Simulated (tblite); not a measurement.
Isomers of C3H9F2PSi2. Method: GFN2-xTB as coded in tblite; computed harmonic values from a numerical Hessian at the method's own geometry, unscaled. Against measured fundamentals such values can be off by several per cent, at times by over 20. Modes of hydrogen on phosphorus and silicon can be 10 to 20 % off. One conformer each.

Electronic energies: GFN2-xTB at the same geometries; isomer energies are rough at this level and their order can be wrong.

```csv
SMILES,"electronic energy, lowest = 0 (kJ/mol)"
F[SiH2]P[SiH2][C@H]1C[C@H]1F,182.8
F[C@@H]1C[SiH2][Si@@](F)(P)C1,177.3
C[Si@@]1(F)CC[Si@H](F)P1,0.0
```

**Question.** How do GFN2-xTB zero-point energies change the relative energies?

**Answer.** 
| SMILES | ZPE (kJ/mol) | of it from modes above 1550 cm⁻¹ | electronic (kJ/mol) | with ZPE, lowest = 0 (kJ/mol) | lowest mode (cm⁻¹) | rings |
| --- | --- | --- | --- | --- | --- | --- |
| C[Si@@]1(F)CC[Si@H](F)P1 | 305.1 | 153.7 | 0.0 | 0.0 | 25 | 1 |
| F[C@@H]1C[SiH2][Si@@](F)(P)C1 | 293.3 | 143.6 | 177.3 | 165.5 | 51 | 1 |
| F[SiH2]P[SiH2][C@H]1C[C@H]1F | 284.3 | 141.8 | 182.8 | 162.0 | 24 | 1 |

The zero-point energies span 20.8 kJ/mol, from `F[SiH2]P[SiH2][C@H]1C[C@H]1F` to `C[Si@@]1(F)CC[Si@H](F)P1`. The lowest isomer stays, but the order above it changes.

Time and hardware: 3 timed runs behind this (GFN2-xTB harmonic vibrations; inputs of 17 atoms) needed 0.79 to 3 s of wall time each, on one thread of Arm Neoverse V1 or Intel Xeon at 2.5 GHz. The hosts were shared with other jobs, which can slow a run.
